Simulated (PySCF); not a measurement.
C4H9NO2Si (charge +1 and doublet state).
Structure used (GFN2-xTB), in Å, numbered top down from 1:
```xyz
17
C4H9NO2Si angstrom
O     -1.3193    1.0319    0.9827
C     -2.4615    0.8444    0.6477
O     -2.8304   -0.1458   -0.1255
C     -1.7517   -0.9149   -0.6541
C     -0.5842   -0.9514    0.3116
N      0.6231   -0.8230   -0.0086
C      1.4290   -0.1229   -0.8166
Si     2.7490    0.7684    0.5196
H     -3.3172    1.4568    0.9540
H     -1.4426   -0.4843   -1.6140
H     -2.1433   -1.9248   -0.8091
H     -0.7984   -1.3680    1.2932
H      2.0548   -0.7502   -1.4434
H      0.9827    0.7253   -1.3372
H      3.5943    1.5041   -0.4169
H      1.8538    1.5618    1.3511
H      3.3549   -0.3952    1.1556
```

The hyperfine couplings belong to this conformer and change with its torsions.

As a line formula: `[O+]=COC/C=N\C[SiH3]` [radical] (charge +1).

Level of theory: PySCF, UKS B3LYP, pcH-1 on C H N O Si, non-relativistic, mean-field spin-orbit, GIAO. Isolated species at its GFN2-xTB geometry (one conformer only). The geometry wasn't refined by DFT: couplings that depend on bond lengths, twists or pyramidal angles can differ widely from those at the functional's own minimum, by a factor of two or more for some ions and for spin on atoms past the first row. The frame is twisted about the C5–N6 bond at this geometry (dihedral C4–C5–N6–C7 = 40°); couplings at other torsion angles weren't computed. The SCF solution wasn't tested for stability.

**Question.** Match the computed a_iso(13C) values +53.1, +35.5, -17.8, +1.3 MHz with the sites C2; C4; C5; C7.

**Answer.** 
```tsv
site	a_iso (MHz)	ρ(0) (bohr⁻³)	position	distance from N6 (Å)	spin population	largest |T| (MHz)
C2	+1.3	+0.0011	4 bonds from N6	3.57	0.00	0.9
C4	+53.1	+0.0472	2 bonds from N6	2.46	+0.06	14.3
C5	-17.8	-0.0158	1 bond from N6	1.26	-0.01	16.0
C7	+35.5	+0.0315	1 bond from N6	1.34	+0.14	32.1
```

**Question.** Match the computed a_iso(1H) values +95.5, +71.7, +12.8, -5.4, +3.9 MHz (means over equivalent nuclei) with the sites H9; H10/H11; H12; H13/H14; H15/H16/H17.

**Answer.** 
```
       site  a_iso (MHz)  ρ(0) (bohr⁻³)                                          position  distance from N6 (Å)  bound to  spin population there  largest |T| (MHz)
         H9         +3.9        +0.0009                                   5 bonds from N6                  4.65        C2                   0.00                1.6
    H10/H11         -5.4        -0.0012                                   3 bonds from N6                  2.86        C4                  +0.06                5.5
        H12        +95.5        +0.0214                                   2 bonds from N6                  2.00        C5                  -0.01               12.4
    H13/H14        +71.7        +0.0160   2 bonds from N6, on C7 of spin population +0.14                  2.05        C7                  +0.14               12.2
H15/H16/H17        +12.8        +0.0029  3 bonds from N6, on Si8 of spin population +0.11                  3.27       Si8                  +0.11                5.2
```

ρ(0) is the spin density at the nucleus and T the dipolar tensor; a_iso includes a spin–orbit part; entries for several nuclei are means. Largest spin populations (Mulliken): N6 (+0.56), C7 (+0.14) and Si8 (+0.11).

β density exceeds α density at some nuclei, such as C5 (-0.0158), spin density in bohr⁻³. In a single determinant that takes different orbitals for the two spins, that is spin polarisation.

Nuclei that the bonding pattern makes equivalent are averaged, as if the motion that swaps them (rotation, inversion, ring flip) were fast. The three 1H nuclei of mean +12.8 MHz run from -1.7 to 41.1 MHz in the frozen geometry. The 1H value of +71.7 MHz is a mean of couplings from 12.3 to 131.1 MHz in this one geometry, not an average over conformers. The 1H value of -5.4 MHz is a mean of couplings from -8.5 to -2.2 MHz in this one geometry, not an average over conformers.

O1, the radical centre as drawn in `[O+]=COC/C=N\C[SiH3]`, holds a spin population of +0.01 out of 1.

The PySCF run behind this (17 atoms in its input) took 91 s of wall time on one thread of Arm Neoverse V2, with a peak memory of 0.97 GiB. The host was shared with other jobs.
